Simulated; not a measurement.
Consider the ligand exchange at the Sn–O bond: `C[O][SnH2][SH]` + PH₃ → `[PH2][SnH2][SH]` + CH₃OH.

Calculated with an electronic-structure code (gas phase, PBE0-D4/def2-TZVP geometries, no zero-point term in ΔE). CBS: MP2 limit from def2 TZ/QZ plus the TZ coupled-cluster correction, frozen cores. This one scheme is used for every species. DFT in def2-TZVPP. B3LYP here is the variant with VWN-RPA as its local correlation; programs differ in this. def2 core potentials past Kr. For Sn outer-core shells are correlated without core-valence functions, which leaves a few kJ/mol of doubt a bond. One conformer a species, not always the lowest.

`C[O][SnH2][SH]`:

```xyz
10

C    -0.372    1.014    1.412
O    -0.748   -0.015    0.533
Sn    0.226   -0.239   -1.159
S    -0.203   -2.478   -1.853
H    -0.878    0.851    2.368
H    -0.664    2.007    1.044
H     0.711    1.033    1.609
H     1.871    0.038   -0.784
H    -0.427    0.798   -2.344
H     0.483   -3.008   -0.826
```

PH₃:

Z-matrix (Å, degrees):
```
P
H 1 1.420
H 1 1.420 2 93.1
H 1 1.420 2 93.1 3 93.3
```

`[PH2][SnH2][SH]`:

```xyz
8

P    -0.654    0.480   -1.865
Sn   -0.130   -0.430    0.403
S    -0.276    1.477    1.870
H     0.681    0.927   -2.058
H    -0.402   -0.774   -2.488
H     1.440   -1.085    0.572
H    -1.305   -1.592    0.842
H     0.645    0.998    2.723
```

CH₃OH:

Cartesian coordinates in Å:
```
C 0.076 -0.243 -0.249
O 0.028 1.034 0.343
H 0.568 -0.130 -1.215
H -0.923 -0.662 -0.423
H 0.656 -0.959 0.347
H -0.405 0.959 1.196
```

```
             level  ΔE (kJ/mol)  difference from CCSD(T)/CBS
          B3LYP-D4        -20.3                         -0.3
           ωB97X-V        -16.6                          3.4
               PBE        -27.8                         -7.8
             B3LYP        -19.4                          0.6
    MP2/def2-TZVPP        -21.2                         -1.2
   CCSD/def2-TZVPP        -18.6                          1.4
     HF/def2-QZVPP        -13.3                          6.7
    MP2/def2-QZVPP        -21.6                         -1.6
SCS-MP2/def2-QZVPP        -15.9                          4.1
     MP2/CBS(def2)        -22.9                         -2.9
       CCSD(T)/CBS        -20.0                            0
```

Largest T1 diagnostic among the species: 0.013.

From PBE to PBE0 (25 % exact exchange), in def2-TZVPP and without D4, ΔE moves by −3.8 kJ/mol. In def2-TZVPP, CCSD(T) changes the Hartree–Fock value by −3.4 kJ/mol (the triples alone add +0.3 kJ/mol) and MP2 changes it by −6.3 kJ/mol.

CCSD(T)/CBS has its own doubt, a few kJ/mol and more with outer-core shells, so smaller differences from it don't rank the levels.

Wall times of runs on species here (4 to 10 atoms): PBE0-D4/def2-TZVPP single point (4 runs), 0.65 to 4.6 s each on 2 threads; B3LYP-D4/def2-TZVPP single point (4 runs), 0.85 to 7.5 s each on 2 threads; wB97X-V/def2-TZVPP single point (4 runs), 2 to 11 s each on 2 threads; MP2/def2-QZVPP single point (2 runs), 4.1 to 17 s each on 2 threads, plus one NVIDIA H100 GPU for one of the runs; PBE0-D4/def2-TZVP vibrational analysis (3 runs), 8.5 s to 1.9 min each on 2 threads; CCSD(T)/def2-QZVPP single point (2 runs), 10 to 87 s each on 2 threads. They ran on AMD EPYC 7B13 or AMD EPYC 7R13 (where recorded). Some hosts and some GPUs were shared with other jobs. The program was a development build.
